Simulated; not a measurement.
The gradient vanishes at this geometry of [BH3]+.

```xyz
4

B      0.1359    -0.5562    -0.3574
H     -1.0160     0.0956    -0.1099
H      0.3178    -0.2548     0.9421
H      0.5623     0.7154    -0.4747
```
Charge +1, spin multiplicity 4.

Question: Is this stationary point a minimum or a saddle point for frozen-core CCSD(T)/def2-TZVP, unrestricted? Give the evidence from the Hessian.

Answer: Minimum. Modes (cm⁻¹): 880, 888, 888, 1537, 1537, 1893. At this level the state lies 93.8 kcal/mol above the end found at multiplicity 2. At this point <S²> of the reference = 3.76.
